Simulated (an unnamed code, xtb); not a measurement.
One start relaxed at several levels (xtb for GFN2-xTB, else the unnamed code in def2-TZVP; the unnamed code runs restricted): TiCl4, start shape: square pyramidal with the centre at the apex.

```xyz
5

Ti     0.2746     0.5821     0.6127
Cl    -0.1944     1.6068    -1.7617
Cl    -2.3306     0.2648     0.4707
Cl     0.0570    -1.8979     1.4553
Cl     2.1933    -0.5559    -0.7771
```
Charge 0, spin multiplicity 1.

The start has about C4v symmetry, which a relaxation tends to keep; saddle points are then followed down their imaginary modes, and whether a run stops on one can hang on numerical noise. Bonds are judged by distance (1.2 times the sum of covalent radii, 1.32 for bridging hydrogen, 1.5 where pieces are held stiffly; atoms across a flat four-ring of two O, N, S or halogen bridges, and doubly bridged s-block atoms, are not joined).

```csv
level,first stationary point,lowering from it (kcal/mol),final structure,point group,Cl–Ti bonds (Å),lowest mode (cm⁻¹),"rough cost (core-s, shared machine)"
GFN2-xTB,"first-order saddle, 87i cm⁻¹",40.3,"same bonds, tetrahedral",Td,2.111,109,-
PBE,"first-order saddle, 116i cm⁻¹",52.9,"same bonds, tetrahedral",Td,2.183,110,200
PBE0,minimum,0.0,"same bonds, tetrahedral",Td,?,?,400
```

Task: Estimate the withheld PBE0 entries.

Result: 
- PBE0, Cl–Ti bonds (Å): 2.163
- PBE0, lowest mode (cm⁻¹): 113
